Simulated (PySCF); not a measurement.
Al(H)2(Me)(OH2) (CH7AlO), SMILES O.[CH3][AlH2] (of its parts, which are bonded in the computed structure), neutral, multiplicity 1.

Coordinates come from a B3LYP-D3(BJ)/def2-SVP optimisation.

All values below come from B3LYP-D3(BJ)/def2-SVP run with PySCF.

Frequencies are harmonic and unscaled.

| mode | ν (cm⁻¹) | IR (km/mol) | moving atoms (share of kinetic energy) |
|---|---|---|---|
| 1 | 83 | 47.8 | H 96 % |
| 2 | 100 | 0.0 | H 94 % |
| 3 | 147 | 6.3 | H 29 %, O 27 %, C 23 %, Al 20 % |
| 4 | 328 | 12.2 | H 95 % |
| 5 | 369 | 30.6 | O 57 %, Al 34 % |
| 6 | 401 | 302.0 | H 88 %, O 12 % |
| 7 | 430 | 12.2 | H 98 % |
| 8 | 579 | 6.0 | H 67 %, C 25 % |
| 9 | 634 | 22.8 | H 39 %, C 36 %, Al 24 % |
| 10 | 697 | 6.8 | H 89 %, O 8 % |
| 11 | 755 | 130.3 | H 73 %, C 17 %, Al 9 % |
| 12 | 767 | 308.4 | H 85 %, Al 8 % |
| 13 | 804 | 357.0 | H 89 %, Al 10 % |
| 14 | 1217 | 20.8 | H 79 %, C 21 % |
| 15 | 1432 | 0.6 | H 95 % |
| 16 | 1433 | 0.3 | H 95 % |
| 17 | 1602 | 88.4 | H 92 % |
| 18 | 1836 | 367.3 | H 95 % |
| 19 | 1852 | 168.6 | H 98 % |
| 20 | 3005 | 9.2 | H 97 % |
| 21 | 3083 | 18.6 | H 91 %, C 9 % |
| 22 | 3093 | 20.1 | H 91 %, C 9 % |
| 23 | 3773 | 89.3 | H 96 % |
| 24 | 3864 | 150.2 | H 93 % |
